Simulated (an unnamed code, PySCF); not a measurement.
Energy difference R1 → P1, each structure at its B3LYP-D3(BJ)/def2-TZVP stationary point, reached from a drawn start; harmonic modes at that level show minima.
R1, H8O2Si2 (SMILES O.[SiH3]O[SiH3]) (charge 0, multiplicity 1, Z-matrix in Å and degrees):
```
O
Si 1 1.6504
Si 1 1.6539 2 140.27
H 3 1.4761 1 108.01 2 146.05
H 2 1.4767 1 107.44 3 -165.70
H 3 1.4770 4 110.45 1 -120.09
H 2 1.4795 5 110.08 1 119.85
H 2 1.4807 5 110.23 7 120.77
H 3 1.4819 4 109.94 6 -121.12
H 1 2.0181 2 115.33 5 31.54
O 10 0.9668 1 162.32 2 151.23
H 11 0.9622 10 105.35 1 107.74
```
P1, H8O2Si2 (SMILES O[SiH3].O[SiH3]) (charge 0, multiplicity 1):
```xyz
12

Si    -1.684     0.043    -0.163
O     -3.279    -0.394    -0.033
H     -1.233    -0.076    -1.572
H     -1.633     1.438     0.300
H     -0.841    -0.840     0.679
H     -3.528    -1.289    -0.273
Si     2.207    -0.002     0.492
O      1.161     0.930    -0.393
H      2.149    -1.424     0.078
H      3.604     0.473     0.332
H      1.778     0.138     1.895
H      1.299     1.002    -1.341
```

P less R. No zero-point or thermal terms. One arrangement of each flexible species, with no search for the lowest. No counterpoise correction.

Cores are frozen in the correlated methods.

Codes used: the unnamed code with Gaussian orbitals; PySCF for the D3/D4 terms. No computed number here is a measurement.

What reaction energy does CCSD/aug-cc-pV(T+d)Z give?

25 kJ/mol

Estimate the reaction energy that BLYP-D4/def2-TZVPPD returns for this input.

24 kJ/mol

What is the computed reaction energy (BLYP-D3(BJ)/def2-TZVPPD)?

24 kJ/mol
